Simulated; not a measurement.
The radium ion Ra3+, 85 electrons, occupied as [Hg] 6p5. All-electron calculation, Dirac Kohn-Sham, PBEsol, spin-unpolarised, spherical densities, finite nucleus; open shells fill j = l - 1/2 first; Fermi nuclear charge, rms radius 5.7211 fm. Program: a radial shooting solver on a logarithmic mesh with Libxc functionals.

Unscreened Slater integrals over Kohn-Sham orbitals (cm^-1). Large and small components are both included. Empty in this configuration: 7s1/2.

\begin{tabular}{lr}
integral & value \\ \hline
F0(6p3/2,6p3/2) & 96008 \\
F2(6p3/2,6p3/2) & 52878 \\
F0(6p3/2,6p1/2) & 100790 \\
G2(6p3/2,6p1/2) & 53125 \\
F0(6p3/2,6s1/2) & 105240 \\
G1(6p3/2,6s1/2) & 63593 \\
F0(6p3/2,5d5/2) & 116890 \\
F2(6p3/2,5d5/2) & 38702 \\
G1(6p3/2,5d5/2) & 11991 \\
G3(6p3/2,5d5/2) & 11305 \\
F0(6p3/2,7s1/2) & 65130 \\
G1(6p3/2,7s1/2) & 8693.2 \\
F0(6p1/2,6p1/2) & 106770 \\
F0(6p1/2,6s1/2) & 112480 \\
G1(6p1/2,6s1/2) & 77040 \\
F0(6p1/2,5d5/2) & 128010 \\
G3(6p1/2,5d5/2) & 16849 \\
F0(6p1/2,7s1/2) & 66322 \\
G1(6p1/2,7s1/2) & 6064.0 \\
F0(6s1/2,6s1/2) & 119560 \\
F0(6s1/2,5d5/2) & 140190 \\
G2(6s1/2,5d5/2) & 26910 \\
F0(6s1/2,7s1/2) & 67461 \\
G0(6s1/2,7s1/2) & 3710.3 \\
F0(5d5/2,5d5/2) & 195890 \\
F2(5d5/2,5d5/2) & 103710 \\
F4(5d5/2,5d5/2) & 70283 \\
F0(5d5/2,7s1/2) & 71143 \\
G2(5d5/2,7s1/2) & 3637.2 \\
F0(7s1/2,7s1/2) & 54951 \\
\end{tabular}

Cost: the run behind this took 0.24 s (wall time) on one thread (processor not recorded).
